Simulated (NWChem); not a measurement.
```json
[
 {"": "A", "SMILES": "ClC(Cl)=CBr", "formula": "C2HBrCl2", "geometry optimised at": "PBE0/def2-SVP"},
 {"": "B", "SMILES": "[NH2][Al]([F])[F]", "formula": "AlNH2F2", "geometry optimised at": "PBE0/def2-SVP"},
 {"": "C", "SMILES": "O=C(C(=C)C)OC(C)C", "formula": "C7H12O2", "geometry optimised at": "PBE0/def2-SVP"},
 {"": "D", "SMILES": "C=C(F)C#CC", "formula": "C5H5F", "geometry optimised at": "B3LYP/6-31G* (spherical d)"}
]
```

Rank by dipole moment, lowest first, as NWChem gives it at PBE/6-31G*. Flexible species stand in one conformer each, which need not be the lowest.

A (0.79 D), C (1.61 D), D (2.08 D), B (2.65 D)
